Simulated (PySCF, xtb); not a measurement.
2-silylethylsilane (C₂H₁₀Si₂), SMILES [SiH3]CC[SiH3]. Other conformers were not sampled.

Harmonic wavenumbers (cm⁻¹) from GFN2-xTB (xtb) at its own minimum, in rising order: 77, 113, 138, 164, 243, 498, 517, 518, 548, 702, 749, 764, 777, 784, 789, 791, 796, 807, 833, 1067, 1071, 1198, 1269, 1315, 1487, 1488, 2247, 2252, 2253, 2255, 2260, 2261, 2949, 2959, 2972, 2972.

### Question
What does PBE-D3(BJ)/def2-SVP (PySCF) give at its own minimum? (An estimate is asked for; the answer gives what the named calculation found.)

### Answer
74, 133, 142, 169, 218, 481, 501, 530, 609, 682, 712, 765, 854, 880, 897, 910, 911, 914, 916, 1011, 1050, 1113, 1223, 1241, 1377, 1381, 2150, 2153, 2159, 2161, 2162, 2163, 2963, 2971, 3010, 3027. Paired by order, the mean absolute difference is 59 cm⁻¹ and the zero-point energies are 64.2 and 63.8 kcal/mol.
